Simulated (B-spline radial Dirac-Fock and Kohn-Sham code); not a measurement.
## Binding energies of Po⁷¹⁺

System: polonium as Po⁷¹⁺, 1s2 2s2 2p6 3s2 3p1; nuclear rms radius 5.5628 fm (A = 209).

Level of theory: Dirac-Fock (average of configuration) total-energy differences with a finite nucleus, the Breit interaction including its frequency dependence, and self-energy and vacuum-polarisation corrections; a radial B-spline solver. Correlation energy is missing from these numbers. Energies are counted from the vacuum level.

All terms are in eV, carry their sign (relaxation lowers the binding energy) and add up to the binding energy; ⟨r⟩ is the mean radius of the orbital in the initial state.

| subshell | −ε (Koopmans) | relaxation | Breit | QED | binding energy | ⟨r⟩ (bohr) |
| --- | --- | --- | --- | --- | --- | --- |
| K | 100269.9 | -30.08 | -342.07 | -186.47 | 99711.2 | 0.016 |
| L1 | 23254.2 | -4.80 | -39.95 | -30.15 | 23179.3 | 0.064 |
| L2 | 22634.6 | -7.34 | -66.28 | -1.55 | 22559.5 | 0.052 |
| L3 | 20105.7 | -5.24 | -36.11 | -3.87 | 20060.5 | 0.061 |
| M1 | 9427.2 | -0.40 | -10.10 | -8.35 | 9408.3 | 0.155 |
| M2,3 | 8783.5 | -0.40 | -11.17 | -1.17 | 8770.8 | 0.158 |

For the deepest level, K (1s), the Breit terms make up -0.343 % of the binding energy, QED -0.187 % and orbital relaxation -0.030 %.

Going to the tabulated ground configuration of the next ion removes an electron from M2,3 (3p), computed at 8770.8 eV. NIST lists 9220 ± 60 eV as the ionisation energy of this species (theoretical), +449.22 eV from the computed value. Where a p, d or f shell is open in either ion the computed value averages over both j values and all terms, while the table refers to the lowest levels; that difference holds spin-orbit splitting (largest in heavy or highly charged ions), term energies where several electrons share open shells, and correlation, and it can reach 10 % or more.
